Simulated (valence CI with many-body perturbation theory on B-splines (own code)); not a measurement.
**Ac⁵⁸⁺ in brief**

Calculated by valence CI with perturbative core correlation (CI+MBPT): three valence electrons over a frozen Dirac-Fock core [Ar] 3d10, a basis of 11 s, 11 p, 9 d, 7 f, 5 g, 2 h, 1 i functions for each j, with the one-electron correlation potential Σ1, the two-electron term Σ2, the three-electron term Σ3, Breit, model QED; selected CI, second order for the rest (own B-spline code, finite nucleus).

No measured spectrum was set against this ion. As an estimate, large intervals hold to a few tenths of a per cent, small ones and those within an open d or f shell to about a per cent.

Levels are named by their leading jj configuration (3d3/2^4 stands for four electrons in 3d with j = 3/2), which in mixed levels can hold well under half, so a name can repeat and another be missing.

Rates and lifetimes use the calculated energies. Strong lines usually hold to 10 to 20 %, long lifetimes can be off by a factor of two.

**Question.** What is the ground level?

**Answer.** (4s^2 4p1/2) J=1/2, composition 100 % 4s²4p ²P°, g = 0.654.

**Question.** What are the static dipole polarisabilities of the lowest levels?

**Answer.** (4s^2 4p1/2) J=1/2 0.0109 bohr³, of which the core gives 0.000823.

**Question.** How well does LS coupling describe the low levels?

**Answer.** Among the lowest 20 levels the leading LS term, summed over configurations, holds 64 % on average. For single configurations the figures are 64 % in LS and 98 % in jj coupling. Terms mix most in the J = 3/2 level at 5002.7 × 10³ cm⁻¹, where the leading one holds 32 %.

**Question.** What is the ionisation energy?

**Answer.** 3893.8 eV; NIST lists 3893 ± 6 eV (theoretical).

**Question.** Among levels below 8869.3 × 10³ cm⁻¹, which E1 lines absorb most strongly from the ground level?

**Answer.** to (4s^2 4d3/2) J=3/2 at 2.579 nm, f = 0.933; to (4s 4p1/2 4p3/2) J=3/2 at 3.020 nm, f = 0.488; to (4s 4p1/2 4p3/2) J=1/2 at 3.002 nm, f = 0.428.

Cost: the run behind this took 81 s of wall time on one thread of Intel Xeon 6975P-C (Granite Rapids). The host was shared with other jobs, which can slow a run.
